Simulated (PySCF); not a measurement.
`C=C1C=CC=CC=C1Cl`. The calculation used PySCF, PBE0/def2-SV(P) geometry optimisation, gas phase.

```
atom  x, y, z in Å
C1     3.0725    0.1165   -0.0554
C2     1.7942    0.5677   -0.0282
C3     0.7187   -0.4239   -0.0832
C4    -0.6330   -0.3226   -0.0730
C5    -1.4688    0.8487   -0.0015
C6    -1.0596    2.1390    0.0703
C7     0.2870    2.6502    0.0931
C8     1.4838    2.0076    0.0532
Cl9    2.8737    3.0583    0.1074
H10    3.9285    0.7918   -0.0185
H11    3.2720   -0.9581   -0.1163
H12    1.1056   -1.4479   -0.1439
H13   -1.1748   -1.2736   -0.1265
H14   -2.5486    0.6657   -0.0069
H15   -1.8371    2.9089    0.1181
H16    0.3583    3.7404    0.1539
```

(1) How far are the heavy atoms from their best plane (unweighted least squares)?

(2) Work out the bond lengths C1=C2, C1–H11, C2–C3, C3–C4, C5–H14, C6–C7, C7–H16 in Å.

(3) Give the dihedral angles H11–C1–C2–C3, C6–C7–C8–C2, H12–C3–C4–C5, H12–C3–C4–H13, C8–C2–C3–C4, C2–C3–C4–C5.

(4) Where is the centre of mass (commonest isotopes), and what is the radius of gyration?

(5) How far apart are these pairs, which share no bond: C3···H13, C3···H14, C4···C8, C8···H10?

(6) What are the angles C1–C2–C3, C2–C3–H12, C3–C4–H13, C4–C5–H14, C5–C6–H15?

(7) Write the matrix of distances between heavy atoms (Å, lower triangle).

Results:

(1) 0.001 Å rms; none is more than 0.003 Å off.

(2) For C1=C2 the difference vector is (-1.2783, 0.4512, 0.0272) Å, of length 1.3559 Å. C1=C2 1.356; C1–H11 1.095; C2–C3 1.464; C3–C4 1.356; C5–H14 1.095; C6–C7 1.441; C7–H16 1.094 Å.

(3) H11–C1–C2–C3 0° (synperiplanar); C6–C7–C8–C2 0° (synperiplanar); H12–C3–C4–C5 180° (antiperiplanar); H12–C3–C4–H13 0° (synperiplanar); C8–C2–C3–C4 0° (synperiplanar); C2–C3–C4–C5 0° (synperiplanar). Dihedral signs follow IUPAC: positive where, seen along the central bond, the front bond turns clockwise onto the rear one.

(4) Mass 138.024 u; centre at (1.115, 1.466, 0.024) Å; Rg = √(Σ m r²/M) = 2.168 Å. As Ia + Ib + Ic = 2 Σ m r², the three principal moments sum to 1297.7 u·Å².

(5) C3···H13 2.076 Å (2 bonds apart); C3···H14 3.445 Å (3 bonds apart); C4···C8 3.151 Å (3 bonds apart); C8···H10 2.731 Å (3 bonds apart).

(6) From the scalar product of the two bond vectors; for C1–C2–C3 it is -0.9259 Å² over 1.3559 × 1.4639 Å², cos θ = -0.4665. C1–C2–C3 117.8°; C2–C3–H12 112.1°; C3–C4–H13 115.3°; C4–C5–H14 115.8°; C5–C6–H15 117.2°.

(7) 
```
C1    0.000
C2    1.356  0.000
C3    2.415  1.464  0.000
C4    3.731  2.586  1.356  0.000
C5    4.600  3.275  2.532  1.441  0.000
C6    4.602  3.259  3.123  2.502  1.356  0.000
C7    3.768  2.574  3.109  3.116  2.517  1.441  0.000
C8    2.472  1.475  2.553  3.151  3.172  2.547  1.359  0.000
Cl9   2.953  2.718  4.100  4.874  4.874  4.039  2.619  1.743  0.000
```

No PBE0/def2-SV(P) frequencies stand behind this structure, so it isn't proved a minimum.

Run time: the PBE0/def2-SV(P) geometry optimisation behind this (16 atoms in its input) took 45 s of wall time on one thread of AMD EPYC 9R45, with a peak memory of 0.62 GiB. The host was shared with other jobs.
